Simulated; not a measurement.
`C[SiH2]B(O)Cl` + `CSS` → `C[SiH2]SSC` + `OBCl`  (cleavage of the Si–B bond)

Gas-phase electronic energies from the program, PBE0-D4/def2-TZVP geometries. CBS: MP2 limit from def2 TZ/QZ plus the TZ coupled-cluster correction, frozen cores. This one scheme is used for every species. DFT in def2-TZVPP. B3LYP here is the variant with VWN-RPA as its local correlation; programs differ in this. Each species was taken in one conformer, which may not be the lowest.

| level | ΔE (kJ/mol) | difference from CCSD(T)/CBS |
| --- | --- | --- |
| r2SCAN-D4 | -89.1 | 3.2 |
| B3LYP-D4 | -90.1 | 2.2 |
| ωB97M-V | -91.8 | 0.5 |
| PBE0 | -83.6 | 8.7 |
| B3LYP | -83.7 | 8.6 |
| CCSD/def2-TZVPP | -87.8 | 4.5 |
| CCSD(T)/def2-TZVPP | -88.9 | 3.4 |
| HF/def2-QZVPP | -92.4 | -0.1 |
| MP2/def2-QZVPP | -101.6 | -9.3 |
| SCS-MP2/def2-QZVPP | -97.6 | -5.3 |
| CCSD(T)/CBS | -92.3 | 0 |

Largest T1 diagnostic among the species: 0.013.

The D4 term adds −6.4 kJ/mol with B3LYP and −3.5 kJ/mol with PBE0; it sums over pairs of atoms, weighted by their polarisabilities, and B3LYP, whose exchange is more repulsive, gets the larger term. From PBE to PBE0 (25 % exact exchange), in def2-TZVPP and without D4, ΔE moves by −4.2 kJ/mol.

CCSD(T)/CBS has its own doubt, a few kJ/mol and more with outer-core shells, so smaller differences from it don't rank the levels.

Wall times of runs on species here (5 to 13 atoms): PBE0-D4/def2-TZVPP single point (4 runs), 0.95 to 8.5 s each on 2 to 4 threads, plus one NVIDIA H100 GPU for one of the runs; CCSD(T)/def2-QZVPP single point, 4.8 min on 2 threads. They ran on AMD EPYC 7R13 or Arm Neoverse V2 (where recorded). Some hosts and some GPUs were shared with other jobs. The program was a development build.
